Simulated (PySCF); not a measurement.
Finite-field polarisability of Mn⁺ (manganese, charge +1)

[Ar] 3d5 4s1, high-spin 7S determinant. All numbers are calculated (PySCF 2.14, the spin-free X2C one-electron Hamiltonian (Gaussian nucleus), in aug-cc-pVDZ-DK (7s6p4d2f, 59 functions)). Frozen: [Ar]. Energy changes in a uniform field (μhartree):

```
axis  F (au)        HF       MP2      CCSD   CCSD(T)
   x  0.0023  -102.096   -92.742   -93.527   -93.420
   x  0.0046  -408.252  -370.918  -374.038  -373.609
```

Derive α along x at CCSD(T) from the two fields.

With ΔE = −αF²/2 − γF⁴/24, α = −(16 ΔE(F) − ΔE(2F))/(6F²) = 35.32 bohr³.

And the mean polarisability at each level?

HF 38.60, MP2 35.06, CCSD 35.36, CCSD(T) 35.32 bohr³.

A double-zeta set is small for polarisabilities.
